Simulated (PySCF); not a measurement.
Simulated outer-valence photoelectron spectrum of ethyldichloroborane (`CCB(Cl)Cl`). Level of theory: EOM-IP-CCSD/aug-cc-pVDZ in PySCF, restricted Hartree–Fock reference, 13 core orbitals frozen, non-relativistic, gas phase, PBE0-D3(BJ)/def2-SVP geometry.

Each root has a Gaussian of 0.3 eV full width with its one-hole share as area; cross sections and vibrations are left out, and the highest printed point is 100.

```json
{"ionisation energy (eV)": "10.9", "intensity": "1"}
{"ionisation energy (eV)": "11.0", "intensity": "7"}
{"ionisation energy (eV)": "11.1", "intensity": "28"}
{"ionisation energy (eV)": "11.2", "intensity": "62"}
{"ionisation energy (eV)": "11.3", "intensity": "86"}
{"ionisation energy (eV)": "11.4", "intensity": "79"}
{"ionisation energy (eV)": "11.5", "intensity": "49"}
{"ionisation energy (eV)": "11.6", "intensity": "26"}
{"ionisation energy (eV)": "11.7", "intensity": "31"}
{"ionisation energy (eV)": "11.8", "intensity": "49"}
{"ionisation energy (eV)": "11.9", "intensity": "47"}
{"ionisation energy (eV)": "12.0", "intensity": "25"}
{"ionisation energy (eV)": "12.1", "intensity": "7"}
{"ionisation energy (eV)": "12.2", "intensity": "3"}
{"ionisation energy (eV)": "12.3", "intensity": "10"}
{"ionisation energy (eV)": "12.4", "intensity": "31"}
{"ionisation energy (eV)": "12.5", "intensity": "55"}
{"ionisation energy (eV)": "12.6", "intensity": "65"}
{"ionisation energy (eV)": "12.7", "intensity": "65"}
{"ionisation energy (eV)": "12.8", "intensity": "57"}
{"ionisation energy (eV)": "12.9", "intensity": "34"}
{"ionisation energy (eV)": "13.0", "intensity": "16"}
{"ionisation energy (eV)": "13.1", "intensity": "26"}
{"ionisation energy (eV)": "13.2", "intensity": "66"}
{"ionisation energy (eV)": "13.3", "intensity": "100"}
{"ionisation energy (eV)": "13.4", "intensity": "85"}
{"ionisation energy (eV)": "13.5", "intensity": "40"}
{"ionisation energy (eV)": "13.6", "intensity": "10"}
{"ionisation energy (eV)": "13.7", "intensity": "1"}
{"ionisation energy (eV)": "13.8", "intensity": "0"}
{"ionisation energy (eV)": "13.9", "intensity": "0"}
{"ionisation energy (eV)": "14.0", "intensity": "0"}
{"ionisation energy (eV)": "14.1", "intensity": "0"}
{"ionisation energy (eV)": "14.2", "intensity": "0"}
{"ionisation energy (eV)": "14.3", "intensity": "1"}
{"ionisation energy (eV)": "14.4", "intensity": "8"}
{"ionisation energy (eV)": "14.5", "intensity": "26"}
{"ionisation energy (eV)": "14.6", "intensity": "48"}
{"ionisation energy (eV)": "14.7", "intensity": "48"}
{"ionisation energy (eV)": "14.8", "intensity": "26"}
{"ionisation energy (eV)": "14.9", "intensity": "7"}
{"ionisation energy (eV)": "15.0", "intensity": "1"}
```

Problem. Where are the maxima, and how many lines lie under the curve?

Solution. 5 maxima, at 11.3, 11.8, 12.7, 13.3 and 14.7 eV, from 8 lines. At this width some lines have no maximum of their own.

Problem. List the lines with their holes.

Solution. 
```csv
E (eV),leading hole (HF orbital),area,Koopmans (eV)
11.26,HOMO,0.96,12.23
11.41,HOMO-1,0.96,12.31
11.85,HOMO-2,0.95,12.65
12.53,HOMO-3,0.96,13.38
12.78,HOMO-4,0.96,13.76
13.29,HOMO-6,0.95,14.37
13.35,HOMO-5,0.95,14.16
14.65,HOMO-7,0.95,15.78
```

The widest gap, 1.30 eV, lies between 13.35 and 14.65 eV. Only orbitals with −ε under 21 eV, eight at most, were ionised, so the high end of the curve may lack lines.

The values belong to the conformer `[CH3:1][CH2:2][B:3]([Cl:4])[Cl:5]`: C1–C2–B3–Cl4 1°.

Run time: the PySCF run behind this (10 atoms in its input) took 5.9 min on one thread (processor not recorded).
